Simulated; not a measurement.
Results of a calculation; reference values are marked as such.
Question: The americium ion Am14+, configuration [Hg] 6p1. Code: a radial shooting solver on a logarithmic mesh with Libxc functionals. Model: scalar-relativistic Kohn-Sham, LB94 model potential, spin-polarised, spherical densities, finite nucleus; open shells are filled with parallel spins first (spin-orbit coupling, left out, can overturn this in heavy ions); Fermi nuclear charge, rms radius 5.9048 fm. Some entries of the table are withheld. Estimate them.

orbital  occ.  eigenvalue (hartree)  <r^2> (bohr^2)  <r> (bohr)
1s up       1             -4632.045       0.0002383     0.01299
1s down     1             -4632.045       0.0002383     0.01299
2s up       1             -885.6504        0.003542     0.05451
2s down     1             -885.6483        0.003542     0.05451
2p up       3             -729.6960        0.003220     0.05123
2p down     3             -729.6931        0.003220     0.05123
3s up       1             -233.5376         0.02269      0.1407
3s down     1             -233.5352         0.02269      0.1407
3p up       3             -190.5739         0.02461      0.1456
3p down     3             -190.5716         0.02461      0.1456
3d up       5             -154.9634         0.02054      0.1326
3d down     5             -154.9615         0.02054      0.1326
4s up       1             -67.79909          0.1042      0.3040
4s down     1             -67.79653          0.1042      0.3040
4p up       3             -53.81196          0.1224      0.3285
4p down     3             -53.81002          0.1224      0.3285
4d up       5             -40.29428          0.1326      0.3397
4d down     5             -40.29272          0.1326      0.3397
4f up       7             -26.21490          0.1281      0.3317
4f down     7             -26.21324          0.1281      0.3317
5s up       1             -22.53165          0.4264      0.6179
5s down     1             -22.52789          0.4268      0.6181
5p up       3             -17.99915          0.5357      0.6918
5p down     3             -17.99909          0.5367      0.6924
5d down     5             -13.35929          0.6950      0.7854
5d up       5             -13.35175          0.6930      0.7843
6s down     1             -10.16078           1.550         (1)
6s up       1             -10.13458           1.555         (2)
5f down     0              -8.85445           1.027      0.9498
5f up       0              -8.83756           1.025      0.9487
6p down     0              -8.59769           1.957       1.328
6p up       1              -8.58036           1.967       1.332
7s up       0              -5.90216           4.293       1.969
7s down     0              -5.89736           4.293       1.969

Answer: 
(1) 6s down <r> (bohr): 1.183
(2) 6s up <r> (bohr): 1.185

The run behind this needed 0.39 s of wall time on one thread (processor not recorded).
